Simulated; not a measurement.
`C=C(F)BS` + `C=CF` → `C=C(F)/C=C/F` + `BS`  (formal exchange of groups at a C–B bond)

Calculated with an electronic-structure code (gas phase, PBE0-D4/def2-TZVP geometries, no zero-point term in ΔE). CCSD(T)/CBS is the MP2 limit (def2-TZVPP, def2-QZVPP) plus CCSD(T) − MP2 in def2-TZVPP, frozen cores. This one scheme is used for every species. DFT in def2-TZVPP. One conformer a species, not always the lowest.

`C=C(F)BS`:

Z-matrix (Å, degrees):
```
C
C 1 1.330
H 1 1.081 2 119.1
H 1 1.084 2 122.0 3 180.0
F 2 1.352 1 118.3 3 180.0
B 2 1.543 1 124.4 3 0.0
S 6 1.775 2 118.9 1 180.0
H 6 1.190 2 119.7 1 -0.0
H 7 1.343 6 97.2 2 180.0
```

`C=CF`:

```xyz
6

C     0.122    0.055   -0.689
C    -0.065   -0.105    0.605
F    -0.838    0.715    1.322
H    -0.347    0.864   -1.233
H     0.758   -0.639   -1.220
H     0.370   -0.890    1.214
```

`C=C(F)/C=C/F`:

Cartesian coordinates in Å:
```
C 0.671 1.749 0.178
C 0.564 0.450 -0.070
F 1.633 -0.223 -0.532
C -0.614 -0.367 0.103
C -0.634 -1.664 -0.171
F -1.737 -2.390 0.000
H -0.182 2.298 0.549
H 1.604 2.271 0.014
H -1.509 0.119 0.472
H 0.202 -2.243 -0.543
```

`BS`:

```xyz
5

B    -0.222    0.193    0.499
S     0.642    0.375   -1.028
H    -0.335    1.184    1.152
H    -0.659   -0.859    0.844
H     0.574   -0.894   -1.467
```

(1) Is it downhill or uphill in electronic energy at CCSD(T)/CBS, and by how much? (Best estimate.)

(2) What do these levels give: r2SCAN0-D4, ωB97M-V, BHLYP, RPA@PBE/def2-TZVPP, SCS-MP2/def2-TZVPP, HF/def2-QZVPP? (Best estimate.)

Largest T1 diagnostic among the species: 0.015.

## Answers

(1) The calculation gave: Uphill: ΔE = +7.2 kcal/mol.

(2) The program gave: r2SCAN0-D4 6.0, ωB97M-V 7.2, BHLYP 6.4, RPA@PBE/def2-TZVPP 6.8, SCS-MP2/def2-TZVPP 6.5, HF/def2-QZVPP 6.3 kcal/mol.

Leaving LDA and LC-ωPBE aside and taking each functional with its dispersion term where it has one, the values, not all of them listed here, spread over 1.3 kcal/mol, from r2SCAN-D4 to ωB97M-V. LDA lies −1.2 kcal/mol from PBE without D4. At CCSD(T), def2-SVP lies −2.2 kcal/mol from the extrapolated value and def2-TZVPP −0.5 kcal/mol.

Wall-clock times of runs on species here (5 to 10 atoms): PBE0-D4/def2-TZVPP single point (4 runs), 0.55 to 4.3 s each on 2 to 4 threads; r2SCAN0-D4/def2-TZVPP single point (4 runs), 1.1 to 8 s each on 2 to 4 threads; CCSD(T)/def2-SVP single point (4 runs), 0.3 to 6.5 s each on 2 to 4 threads; CCSD(T)/def2-QZVPP single point, 12 s on 2 threads; MP2/def2-QZVPP single point (3 runs), 5.5 to 33 s each on 2 to 4 threads; CCSD(T)/def2-TZVPP single point (4 runs), 1.5 s to 2.7 min each on 2 to 4 threads. They ran on AMD EPYC 7R13 or Arm Neoverse V1 (where recorded). Some hosts were shared, so the times are rough. The program was a development build.
